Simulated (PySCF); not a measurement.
Compound: C₇H₈FN.
SMILES with atom numbers: `[N:1]#[C:2]/[CH:3]=[C:4]1\[CH2:5][CH2:6][C@@H:7]([F:8])[CH2:9]1` (hydrogens: H10 on C3; H11, H12 on C5; H13, H14 on C6; H15 on C7; H16, H17 on C9)

Cartesian coordinates in Å at the GFN2-xTB level; atoms count from 1:
```xyz
17
C7H8FN angstrom
N      3.8418   -0.7228   -0.6939
C      2.8991   -0.0693   -0.7304
C      1.7462    0.7323   -0.7869
C      0.5741    0.3346   -0.2854
C      0.3195   -0.9666    0.4142
C     -1.2042   -1.1093    0.4213
C     -1.7086    0.3315    0.4762
F     -1.7039    0.7749    1.7858
C     -0.6939    1.1375   -0.3367
H      1.8655    1.6948   -1.2663
H      0.6918   -0.8938    1.4402
H      0.8284   -1.8035   -0.0632
H     -1.5533   -1.5744   -0.5009
H     -1.5685   -1.6873    1.2686
H     -2.7408    0.4507    0.1311
H     -0.5634    2.1358    0.0838
H     -1.0369    1.2471   -1.3675
```

Theory: CAM-B3LYP/def2-SVPD in PySCF (dipole) on a GFN2-xTB geometry, gas phase.

Masses are those of the commonest isotopes; rigid-rotor values at the optimised geometry. The values belong to one conformer with, in the numbering `[N:1]#[C:2]/[CH:3]=[C:4]1\[CH2:5][CH2:6][C@@H:7]([F:8])[CH2:9]1`, C3–C4–C5–C6 -164°, C4–C5–C6–C7 -31°, C5–C6–C7–F8 -83°, C6–C7–C9–C4 -24°.

Q: What are A, B and C (MHz)?

A: Ia = 120.57, Ib = 566.89, Ic = 616.42 u·Å²; 505379 MHz·u·Å²/I gives A = 4192, B = 891.5, C = 819.9 MHz.

Q: Classify the top.

A: A near-prolate asymmetric top; Ray's κ = -0.958.

Q: What does the inertial defect say?

A: Not planar: Δ = Ic − Ia − Ib = -71.04 u·Å². For a rigid frame Δ = −2 Σ m c², so Σ m c² = 35.52 u·Å² lies off the ab plane: 7.47 from hydrogen and 28.05 from heavier atoms. The atom farthest from that plane is 1.66 Å away.

Q: Give the other two planar moments, Paa and Pbb, and the rms extents of the mass along the axes.

A: Paa = Σ m a² = (Ib + Ic − Ia)/2 = 531.37 and Pbb = Σ m b² = (Ia + Ic − Ib)/2 = 85.05 u·Å². With the mass M = 125.06 u, the rms extents √(P/M) along a, b and c are 2.06, 0.82, 0.53 Å.

Q: List the rotational levels J(Ka,Kc) to J = 5 (cm⁻¹).

A: Above 0(0,0):
J = 1: 1(0,1) 0.0571, 1(1,1) 0.1672, 1(1,0) 0.1696
J = 2: 2(0,2) 0.1712, 2(1,2) 0.2789, 2(1,1) 0.2861, 2(2,1) 0.6163, 2(2,0) 0.6164
J = 3: 3(0,3) 0.3423, 3(1,3) 0.4466, 3(1,2) 0.4609, 3(2,2) 0.7876, 3(2,1) 0.7878, 3(3,1) 1.3440, 3(3,0) 1.3440
J = 4: 4(0,4) 0.5703, 4(1,4) 0.6701, 4(1,3) 0.6940, 4(2,3) 1.0159, 4(2,2) 1.0165, 4(3,2) 1.5724, 4(3,1) 1.5724, 4(4,1) 2.3512, 4(4,0) 2.3512
J = 5: 5(0,5) 0.8549, 5(1,5) 0.9494, 5(1,4) 0.9852, 5(2,4) 1.3012, 5(2,3) 1.3026, 5(3,3) 1.8580, 5(3,2) 1.8580, 5(4,2) 2.6368, 5(4,1) 2.6368, 5(5,1) 3.6381, 5(5,0) 3.6381
The levels of one J sum to (2J + 1)J(J + 1)(A + B + C)/3.

Q: Which types of transition are allowed, and where do some lines up to J = 3 fall?

A: The dipole components are |μa| = 3.73 D, |μb| = 1.33 D, |μc| = 2.42 D. Intensities carry the squares of the components, which stand as 1.00 : 0.13 : 0.42 (a : b : c). Some lines, for components of 0.1 D or more:

| type | branch | J(Ka,Kc) | MHz | lower level (cm⁻¹) |
| --- | --- | --- | --- | --- |
| c | Q | 2(1,2) ← 2(0,2) | 3230 | 0.171 |
| b | R | 1(1,1) ← 0(0,0) | 5011 | 0.000 |
| a | R | 3(1,3) ← 2(1,2) | 5026 | 0.279 |
| c | R | 1(1,0) ← 0(0,0) | 5083 | 0.000 |
| a | R | 3(0,3) ← 2(0,2) | 5129 | 0.171 |
| b | Q | 3(2,1) ← 3(1,2) | 9799 | 0.461 |
| b | Q | 2(2,1) ← 2(1,2) | 10115 | 0.279 |
| c | R | 2(2,1) ← 1(1,1) | 13466 | 0.167 |
| c | R | 3(2,1) ← 2(1,1) | 15040 | 0.286 |
| b | Q | 3(3,0) ← 3(2,1) | 16674 | 0.788 |
| b | R | 3(3,1) ← 2(2,0) | 21813 | 0.616 |

No frequency check. No vibrational averaging or centrifugal distortion is included, and the geometry carries the error of its method. Quadrupole hyperfine structure (14N) is left out.

Time: 2.3 min wall, 1.7 min CPU. Hardware: an x86-64 server with one thread, no GPU, shared host. This is the CAM-B3LYP/def2-SVPD job that gave the dipole, with the excitations it also computed.
